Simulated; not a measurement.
TaCp2(NCO)2 (C₁₂H₁₀N₂O₂Ta), relaxed as a doublet with UKS PBE-D4/def2-SVP, starting from the GFN1-xTB geometry. Force threshold 0.03 eV/Å.

In the def2 sets Ta takes a core potential; there is no spin–orbit coupling. The relaxation made no stability test and no search for a lower SCF solution. No other spin state of charge 0 was run.

Start:

```xyz
27

Ta    0.019   -0.081    0.046
C     0.138    2.185    0.450
C     1.380    1.615    0.813
C     1.148    0.785    1.940
C    -0.216    0.834    2.253
C    -0.860    1.672    1.318
H    -0.012    2.952   -0.298
H     2.347    1.868    0.399
H     1.907    0.241    2.486
H    -0.697    0.321    3.076
H    -1.899    1.973    1.342
C    -1.255    0.805   -1.730
C    -1.672   -0.515   -1.494
C    -0.574   -1.369   -1.768
C     0.504   -0.569   -2.211
C     0.096    0.771   -2.167
H    -1.876    1.689   -1.669
H    -2.669   -0.832   -1.218
H    -0.591   -2.451   -1.740
H     1.465   -0.932   -2.553
H     0.677    1.625   -2.491
N     1.654   -1.316    0.206
C     2.662   -1.932    0.138
O     3.662   -2.543    0.075
N    -1.040   -1.506    1.077
C    -1.781   -2.268    1.598
O    -2.516   -3.020    2.121
```

(1) Estimate the energy that the relaxation releases and the steps that it takes.

(2) Does the start keep its bonding?

(3) Predict the relaxed structure.

## Answers

(1) 54.2 kJ/mol, in 19 steps; 76 s on 2 threads of AMD EPYC 7R13 on a shared host and a share (18 GiB) of an NVIDIA H100 80GB HBM3. No frequencies were taken in this run, so the end may be a saddle point.

(2) By distances, no bond broke or formed. The bond that changes most is Ta1–C14, from 2.30 to 2.47 Å (atoms count from 1).

(3) 
Cartesian coordinates in Å:
```
Ta 0.025 -0.061 0.026
C -0.040 2.275 0.555
C 1.262 1.795 0.912
C 1.092 0.902 2.025
C -0.289 0.831 2.337
C -1.007 1.658 1.423
H -0.250 3.035 -0.204
H 2.216 2.090 0.460
H 1.888 0.332 2.515
H -0.736 0.187 3.101
H -2.092 1.818 1.410
C -0.968 0.987 -1.884
C -1.770 -0.159 -1.567
C -0.973 -1.321 -1.844
C 0.295 -0.896 -2.311
C 0.325 0.531 -2.320
H -1.309 2.026 -1.860
H -2.813 -0.156 -1.229
H -1.275 -2.360 -1.672
H 1.139 -1.553 -2.549
H 1.165 1.159 -2.640
N 1.768 -1.138 0.110
C 2.760 -1.827 0.210
O 3.750 -2.488 0.295
N -0.882 -1.613 1.013
C -1.385 -2.564 1.568
O -1.896 -3.492 2.118
```
Bond lengths: 10 × C–C 1.42 to 1.44 Å; 10 × C–Ta 2.39 to 2.50 Å; 2 × C–N 1.21 Å; 2 × C–O 1.19 Å; 2 × N–Ta 2.05 Å; 10 × C–H 1.09 to 1.10 Å.
